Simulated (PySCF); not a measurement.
## Two-component Hartree-Fock for Sg⁸⁹⁺ (seaborgium, charge +89)

Start: [Ne] 3s2 3p5; 3p1/2 filled at m_j = +1/2; 3p3/2 filled at m_j = -3/2, -1/2, +1/2, +3/2. Calculated with PySCF 2.14 in an even-tempered Gaussian basis (17 s from 41 bohr⁻², ratio 2.4; 15 p from 53 bohr⁻², ratio 2.4; 4 d from 180 bohr⁻², ratio 2.6; 4 f from 270 bohr⁻², ratio 2.6): generalised Hartree-Fock with the X2C-1e Hamiltonian and a Gaussian nucleus; one run each with spin-orbit coupling (SO) screened by Boettger's factors, then bare. This is a chosen level, not necessarily the ground level.

| spinor shell | electrons | ε, screened SO (eV) | ε, bare SO (eV) | weight of nominal j (bare SO) | rms radius, bare SO (bohr) |
| --- | --- | --- | --- | --- | --- |
| 1s1/2 | 2 | -174743.7 | -174735.9 | 1.000 | 0.0120 |
| 2s1/2 | 2 | -41673.0 | -41671.1 | 1.000 | 0.0487 |
| 2p1/2 | 2 | -40717.0 | -40897.6 | 1.000 | 0.0399 |
| 2p3/2 | 4 | -32653.3 | -32620.6 | 1.000 | 0.0513 |
| 3s1/2 | 2 | -16382.9 | -16382.5 | 1.000 | 0.120 |
| 3p1/2 | 1 | -16026.0 | -16072.9 | 1.000 | 0.112 |
| 3p3/2 | 4 | -13823.3 | -13814.1 | 1.000 | 0.131 |

```json
{"quantity": "E (hartree)", "screened SO": "-29547.79881", "bare SO": "-29556.95311"}
{"quantity": "M_J", "screened SO": "1/2", "bare SO": "1/2"}
{"quantity": "⟨J²⟩", "screened SO": "0.750", "bare SO": "0.750"}
{"quantity": "⟨L²⟩", "screened SO": "2.231", "bare SO": "2.242"}
{"quantity": "⟨S²⟩", "screened SO": "0.980", "bare SO": "0.991"}
```

Each row is a mean over spinors that exchange with the open shell spreads, by up to 43.361 eV (2p1/2).

Breit and QED terms are absent; they matter most for the inner s and p1/2 levels.

Densities and radii are taken from the X2C orbitals without a picture-change correction, which distorts them close to the nucleus.
